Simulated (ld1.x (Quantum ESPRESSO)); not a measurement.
**Building the RRKJ potential for Am (PBE, fully relativistic).**

| Item | Value |
| --- | --- |
| Element | americium (Am) |
| Generator | ld1.x (Quantum ESPRESSO) 7.5 |
| Type | norm-conserving RRKJ (Kleinman–Bylander form) |
| Functional | PBE |
| Relativity | fully relativistic |
| Frozen core | [Xe] 4f14 5d10 5f7 |
| Valence charge | 10 |
| Reference configuration | 6s2 6p6 6d0 7s1.75 7p0.25 |
| Partial waves | 6p (bound): rc 2.70 bohr; 6d (bound, empty): rc 3.80 bohr; 6s (bound): rc 2.10 bohr |
| Local potential | the s channel |
| Core correction | none |

Open shells are filled in proportion to 2j + 1 (rel_dist='average').

Occupied shells without a wave of their own: 7p, 7s. They enter only through the test configuration that unscreens the potential.

All-electron outer shells of the reference configuration (PBE, scalar-relativistic, ld1.x):

```tsv
shell	level (eV)	outermost node (bohr)	outermost maximum (bohr)
5d	-111.58	0.41	0.75
6s	-51.26	0.73	1.26
6p	-23.29	0.83	1.52
7s	-4.15	1.66	3.39
5f	-2.95	0.41	0.96
6d	-1.49	1.01	2.42
7p	-1.15	2.14	5.12
```

Results:

```json
{
 "Cutoffs needed": "35 Ry and 45 Ry (the cutoffs (Ry, on a coarse ladder) from which the occupation-weighted sum of valence levels, in a spherical-Bessel basis at the reference potential, stays within 10 and 1 mRy of its value at 400 Ry)",
 "Ghost test": "ghost state, extra bound levels that the all-electron valence spectrum of the same l lacks: p1/2 at -167.2 eV; a true bound ghost makes a file unfit for plane-wave use (spherical-Bessel basis up to 400 Ry, 20 bohr box)",
 "Configuration tests": "no test is counted, since the test run did not reproduce the reference configuration"
}
```

Note: ghost state, extra bound levels that the all-electron valence spectrum of the same l lacks: p1/2 at -167.2 eV. A true bound ghost makes a file unfit for plane-wave use. The potential misses its own reference levels by up to 1.0 eV.

Generation and tests took about 4.3 s on one core of a shared server CPU.
